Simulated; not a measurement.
Geometry (Å), basis def2-QZVPPD:
```xyz
2

Ca     0.00000     0.00000    -0.58396
F      0.00000     0.00000     1.29769
```

Output of a run of the program:

```
Functional definition: HF
integrals: 0.05 GiB planned
237 factors; integrals over basis functions are off by at most 1.4e0 eV
356 factors; integrals over basis functions are off by at most 7.1e-1 eV
mean field: 0.23 GiB planned
mean field evaluation 1: about -21122.0026 eV, gradient 2.7e1 eV
mean field evaluation 2: about -21123.4582 eV, gradient 2.3e1 eV
mean field evaluation 4: about -21124.8668 eV, gradient 7.5e-1 eV
mean field evaluation 8: about -21124.8875 eV, gradient 1.9e-6 eV
mean field -21124.88751310 eV, -776.3252971434 hartree, gradient 1.9e-6 eV, S^2 0.750274; 0 other end points of the search recorded, 0 dependent functions left out
10 core orbitals not correlated, not the lowest: weight in the atoms' cores, before any rotation towards them, 0.777 or more for the frozen orbitals, at most 0.216 for the correlated occupied ones
reference -21124.88751310 eV, -776.3252971434 hartree; 5, 4 occupied and 121, 122 virtual orbitals, 356 factors
second order -8.29439237 eV of doubles, -0.00000000 eV of singles
Total energy: -21133.18190547 eV, -776.6301104407 hartree
```

### Question
Write an input that produces this run.

### Answer
One answer among several that fit: 
Input:
```yaml
crystal:
  periodic: [false, false, false]
  atoms:
    - {symbol: Ca, position_ang: [-0.00000000, -0.00000000, -0.58396168]}
    - {symbol: F, position_ang: [0.00000000, 0.00000000, 1.29769263]}
basis:
  gaussian:
    orbitals: def2-QZVPPD.json
    fitting: {mean_field: def2-universal-jkfit, correlation: def2-QZVPPD-RIFIT.json}
magnetization: {spin_polarized: true, initial_magnetization: 1}
correlation: {method: mp2, electrons: outside_noble_gas}
```
A basis named .json is the Basis Set Exchange file of that set.

This state (charge 0, doublet) is run at the relaxed geometry of the species with charge 1 and multiplicity 1.
